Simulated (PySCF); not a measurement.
In(H)(Cl)2(NH3) (Cl2H4InN), SMILES N.[Cl][InH][Cl] (of its parts, which are bonded in the computed structure), neutral, multiplicity 1.

The structure is a stationary point at B3LYP-D3(BJ)/def2-SVP. The structure was generated by enumeration; whether it is a known compound was not checked. The def2 effective core potentials stand for the cores of In; spin–orbit coupling is left out.

Calculation: PBE0/def2-TZVP (PySCF).

Symmetry labels are those of the subgroup Cs that the program uses (full group Cs).

Problem. List the valence orbital energies around the gap with their symmetry. (Estimate from the structure and the level; the computed values follow.)

Solution. 
| orbital | symmetry | energy (eV) |
|---|---|---|
| HOMO−7 | A' | -12.71 |
| HOMO−6 | A' | -10.32 |
| HOMO−5 | A' | -9.36 |
| HOMO−4 | A" | -9.34 |
| HOMO−3 | A' | -8.51 |
| HOMO−2 | A" | -8.41 |
| HOMO−1 | A" | -8.24 |
| HOMO | A' | -8.22 |
| LUMO | A' | -0.93 |
| LUMO+1 | A' | -0.60 |
| LUMO+2 | A" | 0.37 |
| LUMO+3 | A' | 0.94 |
